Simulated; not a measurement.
Input:

Input:
```yaml
crystal:
  periodic: [false, false, false]
  atoms:
    - {symbol: B, position_ang: [-0.00000000, -0.00000000, -2.21817101]}
    - {symbol: I, position_ang: [0.00000000, 0.00000000, 0.20926142]}
basis:
  gaussian:
    orbitals: def2-TZVP
hamiltonian:
  xc: {name: SVWN5}
total_charge: -1
magnetization: {spin_polarized: true, initial_magnetization: 1}
relax: {f_tol: 0.003, max_steps: 100}
```

Q: Which total energy does the run end on?

A: -321.80240 Eh (SVWN5/def2-TZVP). The basis has 81 functions.
